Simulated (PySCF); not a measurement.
# How methods differ on the ionisation energy of Pa⁵⁴⁺

Pa⁵⁴⁺ [Kr] 4d1 (2D) → Pa⁵⁵⁺ [Kr] (1S), as a difference of total energies. Calculation: PySCF 2.14, in an uncontracted even-tempered set (18 s from 7.4 bohr⁻², ratio 2.5; 14 p from 9.7 bohr⁻², ratio 2.5; 8 d from 9.7 bohr⁻², ratio 2.5; 4 f from 39 bohr⁻², ratio 2.7; 3 g from 59 bohr⁻², ratio 2.7); scalar relativity by spin-free X2C-1e. Correlated levels: outer shells: [Ar] 3d10 frozen; virtual orbitals above 40 to 60 times the deepest correlated orbital energy dropped. The calculations carry no spin-orbit coupling.

```csv
method,ionisation energy (eV)
UHF,3159.5
LDA,3162.6
PBE,3162.9
PBE0,3162.5
r2SCAN,3161.8
MP2 (outer shells),3159.4
SCS-MP2 (outer shells),3159.4
```

A first-order spin-orbit estimate (lowest level to lowest level, LS coupling) adds 33.790 eV.

Breit and QED terms and the two-electron picture change are absent.

First order in ζ underestimates the shift of j = l − 1/2 levels at high Z.

For comparison: 3193 ± 5 eV (theoretical estimate listed by NIST; NIST Atomic Spectra Database, ionization energies).
